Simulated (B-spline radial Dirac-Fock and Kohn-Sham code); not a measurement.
## Magnetic form factor of the 6d shell of Cm

System: the free curium atom, configuration [Rn] 5f5 6d3 7s2 (not the ground configuration).

The computed values come from a radial atomic solver: Dirac-Fock orbitals of the configuration average with a finite nucleus. ⟨j_K⟩ is the integral of the 6d radial density with the spherical Bessel function j_K(4πsr), s = sin θ/λ.

```
s (Å⁻¹)     ⟨j0⟩     ⟨j2⟩     ⟨j4⟩
      0   1.0000   0.0000   0.0000
   0.05   0.8611   0.0536   0.0014
    0.1   0.5547   0.1547   0.0158
   0.15   0.2648   0.2155   0.0477
    0.2   0.0778   0.2134   0.0826
   0.25  -0.0110   0.1715   0.1057
    0.3  -0.0364   0.1174   0.1123
   0.35  -0.0306   0.0687   0.1051
    0.4  -0.0143   0.0324   0.0893
   0.45   0.0016   0.0094   0.0700
    0.5   0.0128  -0.0026   0.0508
    0.6   0.0198  -0.0063   0.0204
    0.7   0.0145   0.0005   0.0039
    0.8   0.0064   0.0070  -0.0018
    0.9   0.0005   0.0098  -0.0015
      1  -0.0022   0.0094   0.0011
    1.1  -0.0024   0.0072   0.0038
    1.2  -0.0012   0.0045   0.0055
    1.4   0.0017   0.0005   0.0057
    1.6   0.0031  -0.0008   0.0037
```

Radial moments of the shell: ⟨r²⟩ = 8.184, ⟨r⁴⟩ = 124.6, ⟨r⁶⟩ = 3336 in powers of bohr.
